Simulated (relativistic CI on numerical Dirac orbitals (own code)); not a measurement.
**Energy levels of Cn⁵⁵⁺**

Computed by Dirac-Coulomb-Breit CI, KLI orbitals optimised for each configuration, a model potential for QED, unscaled Slater integrals (own radial code, finite nucleus).

Configuration list (outside the closed core [Ar] 3d10): 4s2 4p6 4d10 4f11, 4s2 4p6 4d9 4f12, 4s2 4p6 4d8 4f13, 4s2 4p6 4d10 4f10 5s, 4s2 4p6 4d10 4f9 5s2, 4s2 4p5 4d10 4f12, 4s2 4p6 4d10 4f10 5p, 4s2 4p6 4d10 4f10 5d, 4s2 4p4 4d10 4f13, 4s 4p6 4d10 4f12, 4s2 4p5 4d9 4f13, 4p6 4d10 4f13, 4s 4p6 4d9 4f13, 4s 4p5 4d10 4f13, 4s 4p6 4d10 4f11 5s, 4p6 4d10 4f12 5s. Levels of other configurations are missing.

The lowest level is 4s2 4p6 4d10 4f11 4I°_15/2, with 74 % of that term; Hund's rules for 4s2 4p6 4d10 4f11 give 4I° with J = 15/2, in agreement.

| No. | Configuration | Term | J | E (eV) | % | Next component (%) | jj configuration (%) |
| --- | --- | --- | --- | --- | --- | --- | --- |
| 1 | 4s2 4p6 4d10 4f11 | 4I° | 15/2 | 0.000 | 74 | 24 2K° | 4f7/2^5 (98) |
| 2 | 4s2 4p6 4d10 4f11 | 2G° | 9/2 | 5.910 | 47 | 34 4F° | 4f7/2^5 (99) |
| 3 | 4s2 4p6 4d10 4f11 | 2H° | 11/2 | 8.592 | 50 | 38 4G° | 4f7/2^5 (98) |
| 4 | 4s2 4p6 4d10 4f11 | 2P° | 3/2 | 9.849 | 39 | 37 2D° | 4f7/2^5 (99) |
| 5 | 4s2 4p6 4d10 4f11 | 2D° | 5/2 | 17.721 | 59 | 17 4D° | 4f7/2^5 (97) |
| 6 | 4s2 4p6 4d10 4f11 | 2F° | 7/2 | 22.105 | 51 | 19 4D° | 4f7/2^5 (96) |
| 7 | 4s2 4p6 4d10 4f11 | 4I° | 13/2 | 37.046 | 91 | 8 2K° | 4f5/2^5 4f7/2^6 (99) |
| 8 | 4s2 4p6 4d10 4f11 | 2H° | 9/2 | 42.775 | 40 | 37 4F° | 4f5/2^5 4f7/2^6 (99) |
| 9 | 4s2 4p6 4d10 4f11 | 2H° | 11/2 | 44.299 | 38 | 38 4G° | 4f5/2^5 4f7/2^6 (98) |
| 10 | 4s2 4p6 4d10 4f11 | 4F° | 7/2 | 44.882 | 62 | 33 2G° | 4f5/2^5 4f7/2^6 (100) |
| 11 | 4s2 4p6 4d10 4f11 | 2K° | 15/2 | 45.619 | 52 | 24 4I° | 4f5/2^5 4f7/2^6 (97) |
| 12 | 4s2 4p6 4d10 4f11 | 4S° | 3/2 | 45.929 | 48 | 25 2D° | 4f5/2^5 4f7/2^6 (99) |
| 13 | 4s2 4p6 4d10 4f11 | 4G° | 9/2 | 48.756 | 69 | 15 4F° | 4f5/2^5 4f7/2^6 (99) |
| 14 | 4s2 4p6 4d10 4f11 | 2D° | 5/2 | 49.542 | 54 | 30 4F° | 4f5/2^5 4f7/2^6 (98) |
| 15 | 4s2 4p6 4d10 4f11 | 2P° | 1/2 | 51.445 | 77 | 23 4D° | 4f5/2^5 4f7/2^6 (100) |
| 16 | 4s2 4p6 4d10 4f11 | 2I° | 13/2 | 52.252 | 70 | 29 2K° | 4f5/2^5 4f7/2^6 (99) |
| 17 | 4s2 4p6 4d10 4f11 | 2I° | 11/2 | 53.209 | 46 | 40 2H° | 4f5/2^5 4f7/2^6 (99) |
| 18 | 4s2 4p6 4d10 4f11 | 2L° | 17/2 | 54.243 | 100 |  | 4f5/2^5 4f7/2^6 (100) |
| 19 | 4s2 4p6 4d10 4f11 | 4D° | 3/2 | 54.742 | 43 | 39 2D° | 4f5/2^5 4f7/2^6 (99) |
| 20 | 4s2 4p6 4d10 4f11 | 2F° | 5/2 | 55.602 | 36 | 32 4G° | 4f5/2^5 4f7/2^6 (99) |
| 21 | 4s2 4p6 4d10 4f11 | 4D° | 7/2 | 55.612 | 65 | 13 4G° | 4f5/2^5 4f7/2^6 (97) |
| 22 | 4s2 4p6 4d10 4f11 | 2H° | 9/2 | 61.295 | 58 | 37 2G° | 4f5/2^5 4f7/2^6 (97) |
| 23 | 4s2 4p6 4d10 4f11 | 2G° | 7/2 | 67.590 | 77 | 17 2F° | 4f5/2^5 4f7/2^6 (95) |
| 24 | 4s2 4p6 4d10 4f11 | 4I° | 11/2 | 77.251 | 71 | 24 2H° | 4f5/2^4 4f7/2^7 (99) |
| 25 | 4s2 4p6 4d10 4f11 | 2F° | 5/2 | 80.017 | 90 | 4 2D° | 4f5/2^5 4f7/2^6 (96) |
| 26 | 4s2 4p6 4d10 4f11 | 4I° | 9/2 | 81.205 | 42 | 33 2G° | 4f5/2^4 4f7/2^7 (98) |
| 27 | 4s2 4p6 4d10 4f11 | 4F° | 5/2 | 85.925 | 50 | 34 2D° | 4f5/2^4 4f7/2^7 (99) |
| 28 | 4s2 4p6 4d10 4f11 | 4F° | 3/2 | 86.289 | 33 | 31 2P° | 4f5/2^4 4f7/2^7 (99) |
| 29 | 4s2 4p6 4d10 4f11 | 2G° | 7/2 | 86.506 | 51 | 35 4G° | 4f5/2^4 4f7/2^7 (98) |
| 30 | 4s2 4p6 4d10 4f11 | 2K° | 13/2 | 86.845 | 63 | 29 2I° | 4f5/2^4 4f7/2^7 (98) |
| 31 | 4s2 4p6 4d10 4f11 | 2L° | 15/2 | 91.176 | 74 | 24 2K° | 4f5/2^4 4f7/2^7 (99) |
| 32 | 4s2 4p6 4d10 4f11 | 2F° | 7/2 | 92.585 | 43 | 35 4G° | 4f5/2^4 4f7/2^7 (98) |
| 33 | 4s2 4p6 4d10 4f11 | 2D° | 3/2 | 92.886 | 40 | 33 4D° | 4f5/2^4 4f7/2^7 (98) |
| 34 | 4s2 4p6 4d10 4f11 | 4D° | 5/2 | 93.366 | 39 | 30 2D° | 4f5/2^4 4f7/2^7 (98) |
| 35 | 4s2 4p6 4d10 4f11 | 4D° | 1/2 | 93.600 | 77 | 23 2P° | 4f5/2^4 4f7/2^7 (100) |
| 36 | 4s2 4p6 4d10 4f11 | 2H° | 11/2 | 94.244 | 48 | 46 2I° | 4f5/2^4 4f7/2^7 (100) |
| 37 | 4s2 4p6 4d10 4f11 | 2G° | 9/2 | 100.988 | 63 | 29 2H° | 4f5/2^4 4f7/2^7 (95) |
| 38 | 4s2 4p6 4d10 4f11 | 2F° | 7/2 | 117.606 | 78 | 15 2G° | 4f5/2^4 4f7/2^7 (97) |
| 39 | 4s2 4p6 4d10 4f11 | 2H° | 9/2 | 119.979 | 46 | 35 4I° | 4f5/2^3 4f7/2^8 (98) |
| 40 | 4s2 4p6 4d10 4f11 | 2D° | 3/2 | 129.777 | 54 | 17 4F° | 4f5/2^3 4f7/2^8 (99) |
| 41 | 4s2 4p6 4d10 4f11 | 2F° | 5/2 | 137.197 | 57 | 21 4G° | 4f5/2^3 4f7/2^8 (98) |
| 42 | 4f10(5I) 5s | 6I | 17/2 | 476.013 | 49 | 39 4K | 4f7/2^4 5s (97) |
| 43 | 4f10(5I) 5s | 4I | 15/2 | 479.413 | 37 | 27 2K | 4f7/2^4 5s (98) |
| 44 | 4f10(3G) 5s | 4G | 11/2 | 485.392 | 48 | 17 6F | 4f7/2^4 5s (98) |
| 45 | 4f10(1D) 5s | 2D | 5/2 | 487.306 | 28 | 24 4P | 4f7/2^4 5s (99) |

Energies count from the lowest computed level; ° marks odd parity. Percentages are summed over parent terms; the parents shown are those of the largest component, closed shells are left out there. Filled j subshells are mostly left out of the jj labels.

The mean weight of the leading LS term, summed over parents, in these 45 levels is 56 %, and that of the leading jj configuration (from the same eigenvectors) 98 %, so jj coupling describes them better and the LS labels are nominal.

At this charge energies of transitions that change n are usually good to better than 1 %, and those within a shell (Δn = 0) to a few per cent.

LS names give the leading component of a level, which can be under half, so a name can repeat, a term be missing and a line seem to break the LS rules.

Run time: the calculation behind this took 1.3 s on one thread (processor not recorded).
